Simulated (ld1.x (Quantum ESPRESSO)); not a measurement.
## Configuration tests for americium (Am) (TM semilocal)

- Element: Am
- Generator: ld1.x (Quantum ESPRESSO) 7.5
- Type: norm-conserving Troullier–Martins (semilocal form)
- Functional: LDA (PZ)
- Relativity: scalar-relativistic
- Frozen core: [Xe] 4f14 5d10 5f6
- Valence charge: 11
- Reference configuration: 6s2 6p6 6d1 7s1 7p0 (charge +1)
- Partial waves: 6p (bound): rc 2.85 bohr; 6d (bound): rc 3.65 bohr; 6s (bound): rc 2.15 bohr
- Local potential: the s channel
- Core correction: none

Occupied shells without a wave of their own: 7s. They enter only through the test configuration that unscreens the potential.

Energies are relative to the spin-unpolarised reference configuration 6s2 6p6 6d1 7s1 7p0; without spin polarisation the order of configurations can differ from experiment. Not all tests gave a result: 3 of 9 tests not solved or not reliable. Left out of the table: 6s2 6p6 6d1.5 7s1.5 7p0 (solver errors, printed error -865 eV); 6s2 6p6 6d1 7s1 7p1 (solver errors, printed error -1.8 eV); 6s2 6p6 6d1 7s0 7p2 (solver errors, printed error -10.3 eV).

```csv
valence configuration,charge,ΔE all-electron (eV),error AE − PS (meV)
6s2 6p6 6d1 7s2 7p0,0,-7.273,+1475
6s2 6p6 6d1 7s0 7p0,+2,12.954,-2399
6s2 6p6 6d0 7s2 7p0,+1,-1.788,+1939
```

(1) What are ΔE and the potential's error for 6s2 6p6 6d0 7s0 7p0?

Note: ghost state, extra bound levels that the all-electron valence spectrum of the same l lacks: p at -5.9 eV; the semilocal form is local in each channel, so this says nothing of the separable form that plane-wave codes build from it. A true bound ghost makes a file unfit for plane-wave use. The potential misses its own reference levels by up to 1.9 eV, so it is not fit for use.

Results:

(1) ΔE = 31.837 eV all-electron; the error (AE − PS) is -3184 meV.

These tests converged, but a pseudo level misses the all-electron one widely, so the file describes the atom poorly there or has found another state: 6s2 6p6 6d1 7s2 7p0: 7s by 1.1 eV (a node warning on the way); 6s2 6p6 6d1 7s0 7p0: empty 7s by 3.0 eV; 6s2 6p6 6d0 7s0 7p0: empty 7p by 11.4 eV.

Run time: the calculation behind this took 5.8 s (wall time) on one thread (processor not recorded).
